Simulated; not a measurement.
Reactions of C3H9NSi (`CC(=N)C[SiH3]`).

Program: an electronic-structure code. Geometries: PBE0-D4/def2-TZVP. ΔE: electronic, gas phase. CCSD(T)/CBS adds triple-zeta CCSD(T) − MP2 to the extrapolated MP2 energy (def2 sets, frozen cores). This one scheme is used for every species. Functionals use def2-TZVPP. B3LYP here is the variant with VWN-RPA as its local correlation; programs differ in this. For As outer-core shells are correlated without core-valence functions, which leaves a few kJ/mol of doubt a bond. Scalar relativity is left out up to krypton. Each species was taken in one conformer, which may not be the lowest.

| reaction | B3LYP-D4 (kcal/mol) | CCSD(T)/CBS(def2) (kcal/mol) |
| --- | --- | --- |
| `CC(=N)C[SiH3]` + `BB(C)O` → `BB(C)OC` + `N=CC[SiH3]` | 16.5 | 17.9 |
| `CC(=N)C[SiH3]` + `NC([SiH3])S` → `NC([SiH3])S[SiH3]` + `CC(C)=N` | -15.8 | -15.0 |
| `CC(=N)C[SiH3]` + `BO` → `BOC` + `N=CC[SiH3]` | 16.2 | 17.8 |
| `CC(=N)C[SiH3]` + H₂ → `CC=N` + `C[SiH3]` | -10.1 | -9.6 |
| `CC(=N)C[SiH3]` + `BN` → `BN[SiH3]` + `CC(C)=N` | -9.5 | -10.0 |
| `CC(=N)C[SiH3]` + `NCS` → `[SiH3]NCS` + `CC(C)=N` | -13.6 | -12.7 |
| `CC(=N)C[SiH3]` + H–F → `CC(=N)CF` + SiH₄ | 16.9 | 20.5 |
| `CC(=N)C[SiH3]` + `C#CC` → `CC#CC[SiH3]` + `CC=N` | 0.3 | 1.6 |
| `CC(=N)C[SiH3]` + `[SiH3][AsH2]` → `[SiH3]C[AsH][SiH3]` + `CC=N` | 3.0 | 2.4 |
| `CC(=N)C[SiH3]` + `S[SiH2]Cl` → `[SiH3]S[SiH2]Cl` + `CC(C)=N` | -15.7 | -16.1 |

Largest T1 diagnostic: 0.014, for `BO`.

Wall times of runs on species here (2 to 14 atoms): PBE0-D4/def2-TZVPP single point (25 runs), 0.05 to 7 s each on 2 to 4 threads, plus one NVIDIA H100 GPU for one of the runs; PBE0-D4/def2-TZVP vibrational analysis (18 runs), 0.15 s to 4.8 min each on 2 to 4 threads. They ran on various AMD EPYC, Arm Neoverse and Intel Xeon processors (where recorded). Some hosts and some GPUs were shared, and the program was a development build.
